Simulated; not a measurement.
The numbers below are computed, except where a source is named.
Rn9+, configuration [Xe] 4f14 5d9 (the NIST ground configuration). Code: a radial shooting solver on a logarithmic mesh with Libxc functionals. Model: Dirac Kohn-Sham, PBEsol, spin-unpolarised, spherical densities, finite nucleus; open shells fill j = l - 1/2 first; Fermi nuclear charge, rms radius 5.6915 fm.

Radial electron density D(r) = 4 pi r^2 rho(r):

| r (bohr) | D(r) (e/bohr) |
|---|---|
| 0.00116 | 19.77 |
| 0.001329 | 23.75 |
| 0.001523 | 28.41 |
| 0.001745 | 33.82 |
| 0.001999 | 40.02 |
| 0.00229 | 47.06 |
| 0.002645 | 55.41 |
| 0.00303 | 64.10 |
| 0.003472 | 73.43 |
| 0.003977 | 83.22 |
| 0.004557 | 93.14 |
| 0.005221 | 102.8 |
| 0.005981 | 111.7 |
| 0.006908 | 119.6 |
| 0.007914 | 125.2 |
| 0.009067 | 128.3 |
| 0.01039 | 128.8 |
| 0.0119 | 126.9 |
| 0.01363 | 123.0 |
| 0.01562 | 118.4 |
| 0.01804 | 114.6 |
| 0.02067 | 113.8 |
| 0.02368 | 117.2 |
| 0.02713 | 125.4 |
| 0.03108 | 137.2 |
| 0.03561 | 150.0 |
| 0.0408 | 160.0 |
| 0.04712 | 163.5 |
| 0.05398 | 158.5 |
| 0.06185 | 147.6 |
| 0.07085 | 136.1 |
| 0.08118 | 130.6 |
| 0.093 | 134.6 |
| 0.1066 | 145.6 |
| 0.1231 | 155.2 |
| 0.141 | 152.7 |
| 0.1615 | 135.9 |
| 0.1851 | 112.4 |
| 0.212 | 95.05 |
| 0.2429 | 92.27 |
| 0.2783 | 100.7 |
| 0.3214 | 107.9 |
| 0.3682 | 102.1 |
| 0.4218 | 83.56 |
| 0.4833 | 60.93 |
| 0.5537 | 43.48 |
| 0.6344 | 34.48 |
| 0.7268 | 30.98 |
| 0.8394 | 27.92 |
| 0.9616 | 22.94 |
| 1.102 | 16.38 |
| 1.262 | 9.980 |
| 1.446 | 5.131 |
| 1.657 | 2.193 |
| 1.898 | 0.7646 |
| 2.192 | 0.1946 |
| 2.511 | 0.04032 |
| 2.877 | 0.006057 |
| 3.297 | 0.0006285 |

D(r) has 4 maxima, at r = 0.00998, 0.0464, 0.129, 0.327 bohr, and minima at 0.0199, 0.0825, 0.232 bohr, inside which lie 2.04, 11.03, 30.06 electrons.

The calculation behind this took 0.21 s (wall time) on one thread (processor not recorded).
